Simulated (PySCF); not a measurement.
H₄OSe₂Si. Atoms are numbered in the order given.

```xyz
8

Si    -0.8593    -0.3553    -0.1124
O     -1.8377    -0.6228     1.2013
Se    -0.2062     1.8158    -0.4154
Se     1.0772    -1.5322     0.2083
H     -1.6714    -0.8074    -1.2679
H     -1.5011    -0.3200     2.0548
H     -1.5151     2.2073    -0.9684
H      1.8057    -0.7671    -0.8154
```

The structure is a stationary point at r2SCAN-D4/def2-SVP. This is a generated structure with no PubChem entry under its InChIKey; it may be hypothetical. The values are those of a single conformer.

Calculation: ωB97X/def2-TZVP (PySCF).

ESP charges are fitted to the potential on shells at 1.4 to 2.0 van der Waals radii. Atomic charges (e):

```
atom  Mulliken  ESP fit  Löwdin  meta-Löwdin    IAO
----  --------  -------  ------  -----------  -----
Si1       0.40     0.18   -0.30         0.83   0.93
O2           ?    -0.48   -0.13        -0.75  -0.80
Se3      -0.23    -0.26    0.09        -0.24  -0.24
Se4      -0.23    -0.16    0.10        -0.24  -0.24
H5           ?     0.00   -0.03        -0.10  -0.14
H6        0.34     0.40    0.18         0.35   0.37
H7           ?     0.17    0.05         0.07   0.05
H8           ?     0.14    0.05         0.07   0.06
```

Problem. Fill in the missing entries. (The exact figures need the calculation; the answer reports its results.)

Solution. 
- O2, Mulliken: -0.53
- H5, Mulliken: -0.01
- H7, Mulliken: 0.12
- H8, Mulliken: 0.13

Computed Mayer and Wiberg (Löwdin basis) orders of the bonds:
```json
[
 {"bond": "Si1–O2", "Mayer": "1.20", "Wiberg": "1.69"},
 {"bond": "Si1–Se3", "Mayer": "1.16", "Wiberg": "1.57"},
 {"bond": "Si1–Se4", "Mayer": "1.14", "Wiberg": "1.56"},
 {"bond": "Si1–H5", "Mayer": "0.94", "Wiberg": "0.92"},
 {"bond": "O2–H6", "Mayer": "0.87", "Wiberg": "1.01"},
 {"bond": "Se3–H7", "Mayer": "0.96", "Wiberg": "1.01"},
 {"bond": "Se4–H8", "Mayer": "0.95", "Wiberg": "1.01"}
]
```
